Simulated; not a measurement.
Computed with an electronic-structure code on PBE0-D4/def2-TZVP structures; ΔE is electronic, products minus reactants. CBS: MP2 limit from def2 TZ/QZ plus the TZ coupled-cluster correction, frozen cores. Functionals use def2-TZVPP. def2 core potentials past Kr. For Te outer-core shells are correlated without core-valence functions, which leaves a few kJ/mol of doubt a bond. One conformer a species, not always the lowest.

Consider the formal exchange of groups at the Si–C bond: `FC1=C([SiH3])N1` + `OC[TeH]` → `OC([SiH3])[TeH]` + `FC1=CN1`.

(1) Is it downhill or uphill in electronic energy at CCSD(T)/CBS, and by how much? (An estimate is asked.)

(2) What do these levels give: ωB97X-V, ωB97M-V, CCSD/def2-TZVPP, HF/def2-QZVPP, MP2/def2-QZVPP, MP2/CBS(def2)? (An estimate is asked.)

Largest T1 diagnostic among the species: 0.014.

Results:

(1) Computed: Uphill: ΔE = +51.5 kJ/mol.

(2) The program gave: ωB97X-V 52.0, ωB97M-V 51.6, CCSD/def2-TZVPP 54.2, HF/def2-QZVPP 65.6, MP2/def2-QZVPP 53.7, MP2/CBS(def2) 52.4 kJ/mol.

In def2-TZVPP, CCSD(T) changes the Hartree–Fock value by −11.3 kJ/mol (the triples alone add +0.0 kJ/mol) and MP2 changes it by −10.3 kJ/mol. The D4 term adds −6.1 kJ/mol with B3LYP and −3.1 kJ/mol with PBE0; it sums over pairs of atoms, weighted by their polarisabilities, and B3LYP, whose exchange is more repulsive, gets the larger term.

B3LYP here is the variant with VWN-RPA as its local correlation; programs differ in this.

Wall times of runs on species here (6 to 10 atoms): PBE0-D4/def2-TZVPP single point (4 runs), 1.1 to 3.7 s each on 2 to 4 threads; B97M-V/def2-TZVPP single point (3 runs), 4.2 to 12 s each on 2 threads; PBE0-D4/def2-TZVP relaxation (4 runs), 17 to 69 s each on 2 to 4 threads; CCSD(T)/def2-TZVPP single point (4 runs), 17 s to 3 min each on 2 to 4 threads. They ran on Arm Neoverse V1 or Arm Neoverse V2. The hosts were shared with other jobs. The program was a development build.
